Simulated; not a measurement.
Values are calculated unless marked as measured or tabulated.
The thorium ion Th70+, 20 electrons, occupied as [Ar] 3d2.

Code: a radial shooting solver on a logarithmic mesh with Libxc functionals. Model: scalar-relativistic Kohn-Sham, r2SCAN, spin-polarised, spherical densities, finite nucleus; open shells are filled with parallel spins first (spin-orbit coupling, left out, can overturn this in heavy ions); meta-GGA in the generalised Kohn-Sham scheme; Fermi nuclear charge, rms radius 5.7848 fm.

Energy parts (hartree):
part                       energy
total                 -20844.1850
kinetic                25065.3301
electron-nucleus      -47846.8389
Hartree                 2181.4321
exchange-correlation    -244.1084

Orbitals (lengths in bohr, moments of r in powers of bohr; r(90%) holds 90 % of the orbital's charge):
| orbital | occ. | eigenvalue (hartree) | <1/r> | r(90%) | <r> |
|---|---|---|---|---|---|
| 1s up | 1 | -4251.897 | 117.9 | 0.0261 | 0.01410 |
| 1s down | 1 | -4251.896 | 117.9 | 0.0261 | 0.01410 |
| 2s up | 1 | -954.1155 | 27.99 | 0.0917 | 0.05884 |
| 2s down | 1 | -953.4399 | 28.01 | 0.0916 | 0.05881 |
| 2p up | 3 | -832.5001 | 23.64 | 0.0888 | 0.05440 |
| 2p down | 3 | -831.9325 | 23.66 | 0.0887 | 0.05436 |
| 3s up | 1 | -368.9151 | 10.92 | 0.212 | 0.1452 |
| 3s down | 1 | -368.1182 | 10.90 | 0.212 | 0.1454 |
| 3p up | 3 | -333.8653 | 9.702 | 0.218 | 0.1465 |
| 3p down | 3 | -333.0729 | 9.682 | 0.218 | 0.1467 |
| 3d up | 2 | -307.2721 | 9.025 | 0.200 | 0.1309 |
| 3d down | 0 | -306.2301 | 9.015 | 0.200 | 0.1311 |

The highest occupied level is 3d up at -8361.3 eV. Spin moment in Bohr magnetons: 2.

The calculation behind this took 0.15 s of wall time on one thread (processor not recorded).
